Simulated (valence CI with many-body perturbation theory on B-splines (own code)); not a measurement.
## E1 line list for Mc⁸¹⁺

Calculated by configuration interaction combined with many-body perturbation theory (CI+MBPT): six valence electrons over a frozen Dirac-Fock core [Ar] 3d10, radial functions for each j: 9 s, 9 p, 8 d, 6 f, 3 g, 1 h, with the one-electron correlation potential Σ1, the two-electron term Σ2, the three-electron term Σ3, Breit, model QED; selected CI, second order for the rest, scaled by the run's own slope (own B-spline code, finite nucleus).

The last digits are not significant, and no measured levels were compared; by estimate large intervals hold to a few tenths of a per cent, small ones and those within an open d or f shell to about a per cent. Among the levels kept, up to 740 cm⁻¹ of a level comes from second order outside the variational space, and about a tenth of that is noise between levels of different J, which matters for small intervals. The start configuration was taken from a lighter ion of the sequence.

Lines 51 to 100 of 166 in falling wavelength, among levels below 10431 × 10³ cm⁻¹, chosen from the strongest by gf and those to the six lowest levels. Wavelengths and rates use the calculated energies. Electric multipoles are in the length gauge with retardation, E1 and E2 with the static RPA response of the core. Weak lines are less certain than strong ones. Lines between different terms over intervals too small for the method are left out, as are lines whose strength nearly cancels. The highest levels of a list are the least certain.

Levels are named by their leading jj configuration (3d3/2^4 stands for four electrons in 3d with j = 3/2), which in mixed levels can hold well under half, so a name can repeat and another be missing.

```csv
λ vac (nm),Upper,Lower,A (s⁻¹),log gf,Branch %
3.842,(4s^2 4p1/2^2 4p3/2 4f5/2) J=3,(4s^2 4p1/2^2 4p3/2 4d5/2) J=3,2.79e+10,-1.36,0.9
3.836,(4s^2 4p1/2^2 4d3/2 4d5/2) J=3,(4s^2 4p1/2^2 4p3/2 4d5/2) J=4,3.43e+10,-1.28,2.2
3.834,(4s^2 4p1/2^2 4d3/2 4f5/2) J=2,(4s^2 4p1/2^2 4d3/2 4d5/2) J=1,6.10e+09,-2.17,0.4
3.833,(4s^2 4p1/2^2 4p3/2 4f5/2) J=1,(4s^2 4p1/2^2 4p3/2 4d5/2) J=1,1.59e+10,-1.98,0.8
3.828,(4s^2 4p1/2^2 4d3/2 4f5/2) J=3,(4s^2 4p1/2^2 4p3/2 4f5/2) J=3,3.62e+10,-1.25,1.0
3.820,(4s^2 4p1/2^2 4d3/2 4f7/2) J=2,(4s^2 4p1/2^2 4p3/2 4f7/2) J=3,5.42e+10,-1.23,5.5
3.808,(4s^2 4p1/2^2 4d3/2 4d5/2) J=4,(4s^2 4p1/2^2 4p3/2 4d5/2) J=4,9.21e+10,-0.74,16.5
3.796,(4s^2 4p1/2^2 4d3/2 4f5/2) J=1,(4s^2 4p1/2^2 4p3/2 4f5/2) J=1,3.17e+10,-1.69,1.3
3.786,(4s^2 4p1/2^2 4d3/2 4d5/2) J=1,(4s^2 4p1/2^2 4p3/2 4d5/2) J=2,6.62e+10,-1.37,2.4
3.783,(4s^2 4p1/2^2 4d3/2^2) J=0,(4s^2 4p1/2^2 4p3/2 4d3/2) J=1,2.00e+11,-1.37,100.0
3.780,(4s^2 4p1/2^2 4d3/2 4f5/2) J=4,(4s^2 4p1/2^2 4d3/2 4d5/2) J=4,7.85e+10,-0.82,66.9
3.779,(4s^2 4p1/2^2 4p3/2 4f5/2) J=2,(4s^2 4p1/2^2 4p3/2 4d5/2) J=3,2.24e+10,-1.62,0.9
3.764,(4s^2 4p1/2^2 4d3/2 4f5/2) J=2,(4s^2 4p1/2^2 4d3/2 4d5/2) J=2,1.60e+10,-1.77,1.1
3.762,(4s^2 4p1/2^2 4d3/2 4f5/2) J=1,(4s^2 4p1/2^2 4p3/2 4f5/2) J=2,7.91e+10,-1.30,3.4
3.752,(4s^2 4p1/2^2 4d3/2 4f5/2) J=4,(4s^2 4p1/2^2 4d3/2 4d5/2) J=3,9.82e+09,-1.73,8.4
3.674,(4s^2 4p1/2^2 4d3/2 4f5/2) J=2,(4s^2 4p1/2^2 4d3/2 4d5/2) J=3,2.73e+10,-1.56,2.0
3.643,(4s^2 4p1/2^2 4p3/2 4f5/2) J=4,(4s^2 4p1/2^2 4p3/2 4d5/2) J=3,9.23e+08,-2.78,0.0
3.640,(4s^2 4p1/2^2 4p3/2 4f5/2) J=3,(4s^2 4p1/2^2 4p3/2 4d5/2) J=2,1.60e+08,-3.65,0.0
3.616,(4s^2 4p1/2^2 4d3/2 4f5/2) J=3,(4s^2 4p1/2^2 4d3/2 4d5/2) J=2,8.25e+08,-2.95,0.0
3.584,(4s^2 4p1/2^2 4p3/2 4f5/2) J=2,(4s^2 4p1/2^2 4p3/2 4d5/2) J=2,1.45e+10,-1.85,0.6
3.562,(4s^2 4p1/2^2 4d3/2 4f5/2) J=1,(4s^2 4p1/2^2 4d3/2 4d5/2) J=1,2.86e+10,-1.79,1.2
3.557,(4s^2 4p1/2^2 4d3/2 4f5/2) J=3,(4s^2 4p1/2^2 4d3/2 4d5/2) J=4,1.65e+09,-2.66,0.0
3.553,(4s^2 4p1/2^2 4p3/2 4f5/2) J=1,(4s^2 4p1/2^2 4p3/2 4d5/2) J=2,1.03e+10,-2.23,0.5
3.539,(4s^2 4p1/2^2 4p3/2 4f5/2) J=3,(4s^2 4p1/2^2 4p3/2 4d5/2) J=4,1.35e+07,-4.75,0.0
3.533,(4s^2 4p1/2^2 4d3/2 4f5/2) J=3,(4s^2 4p1/2^2 4d3/2 4d5/2) J=3,4.68e+09,-2.21,0.1
3.502,(4s^2 4p1/2^2 4d3/2 4f5/2) J=1,(4s^2 4p1/2^2 4d3/2 4d5/2) J=2,4.26e+08,-3.63,0.0
3.437,(4s^2 4p1/2^2 4d3/2 4f7/2) J=4,(4s^2 4p1/2^2 4p3/2 4f5/2) J=4,5.80e+09,-2.03,0.7
3.382,(4s^2 4p1/2^2 4d3/2 4f7/2) J=3,(4s^2 4p1/2^2 4p3/2 4f5/2) J=4,7.55e+09,-2.04,0.8
3.370,(4s^2 4p1/2^2 4p3/2 4f5/2) J=4,(4s^2 4p1/2^2 4p3/2 4d5/2) J=4,8.98e+08,-2.86,0.0
3.350,(4s^2 4p1/2^2 4d3/2 4f7/2) J=5,(4s^2 4p1/2^2 4p3/2 4f5/2) J=4,4.72e+10,-1.06,5.9
3.277,(4s^2 4p1/2^2 4d3/2 4f7/2) J=4,(4s^2 4p1/2^2 4p3/2 4f5/2) J=3,3.72e+10,-1.27,4.2
3.273,(4s^2 4p1/2^2 4d3/2 4f7/2) J=3,(4s^2 4p1/2^2 4p3/2 4f5/2) J=2,2.06e+10,-1.64,2.3
3.237,(4s^2 4p1/2^2 4d3/2 4f7/2) J=2,(4s^2 4p1/2^2 4p3/2 4f5/2) J=1,1.83e+07,-4.84,0.0
3.227,(4s^2 4p1/2^2 4d3/2 4f7/2) J=3,(4s^2 4p1/2^2 4p3/2 4f5/2) J=3,1.16e+10,-1.90,1.3
3.212,(4s^2 4p1/2^2 4d3/2 4f7/2) J=2,(4s^2 4p1/2^2 4p3/2 4f5/2) J=2,1.15e+10,-2.05,1.2
3.183,(4s^2 4p1/2^2 4p3/2 4f7/2) J=3,(4s^2 4p1/2^2 4p3/2 4d5/2) J=3,1.37e+11,-0.84,15.2
3.168,(4s^2 4p1/2^2 4d3/2 4f7/2) J=2,(4s^2 4p1/2^2 4p3/2 4f5/2) J=3,1.04e+09,-3.11,0.1
3.167,(4s^2 4p1/2^2 4p3/2 4f7/2) J=4,(4s^2 4p1/2^2 4p3/2 4d5/2) J=3,4.76e+11,-0.19,55.1
3.127,(4s^2 4p1/2^2 4p3/2 4f7/2) J=2,(4s^2 4p1/2^2 4p3/2 4d5/2) J=1,5.63e+11,-0.38,64.3
3.076,(4s^2 4p1/2^2 4d3/2 4f7/2) J=4,(4s^2 4p1/2^2 4d3/2 4d5/2) J=4,7.78e+10,-1.00,8.9
3.075,(4s^2 4p1/2^2 4d3/2 4f7/2) J=3,(4s^2 4p1/2^2 4d3/2 4d5/2) J=2,5.73e+11,-0.24,63.1
3.068,(4s^2 4p1/2^2 4p3/2 4f7/2) J=2,(4s^2 4p1/2^2 4p3/2 4d5/2) J=3,1.27e+09,-3.05,0.1
3.065,(4s^2 4p1/2^2 4d3/2 4f7/2) J=2,(4s^2 4p1/2^2 4d3/2 4d5/2) J=1,6.79e+11,-0.32,69.1
3.058,(4s^2 4p1/2^2 4d3/2 4f7/2) J=4,(4s^2 4p1/2^2 4d3/2 4d5/2) J=3,6.53e+11,-0.08,74.6
3.043,(4s^2 4p1/2^2 4p3/2 4f7/2) J=3,(4s^2 4p1/2^2 4p3/2 4d5/2) J=2,7.45e+11,-0.14,82.7
3.032,(4s^2 4p1/2^2 4d3/2 4f7/2) J=3,(4s^2 4p1/2^2 4d3/2 4d5/2) J=4,5.48e+09,-2.28,0.6
3.021,(4s^2 4p1/2^2 4d3/2 4f7/2) J=2,(4s^2 4p1/2^2 4d3/2 4d5/2) J=2,1.93e+11,-0.88,19.7
3.014,(4s^2 4p1/2^2 4d3/2 4f7/2) J=3,(4s^2 4p1/2^2 4d3/2 4d5/2) J=3,1.88e+11,-0.75,20.6
3.006,(4s^2 4p1/2^2 4d3/2 4f7/2) J=5,(4s^2 4p1/2^2 4d3/2 4d5/2) J=4,6.33e+11,-0.03,79.7
2.977,(4s^2 4p1/2^2 4p3/2 4f7/2) J=5,(4s^2 4p1/2^2 4p3/2 4d5/2) J=4,9.88e+11,0.16,100.0
```

(1) How does gf follow from A for the line at 3.539 nm?

Answers

(1) gf = 1.4992 × (2J+1)_upper × A / σ², with σ = 2825355 cm⁻¹ and 2J+1 = 7: gf = 1.77e-05.

Cost: the run behind this took 9.6 min on one thread of Intel Xeon at 2.3 GHz. The host was shared with other jobs.
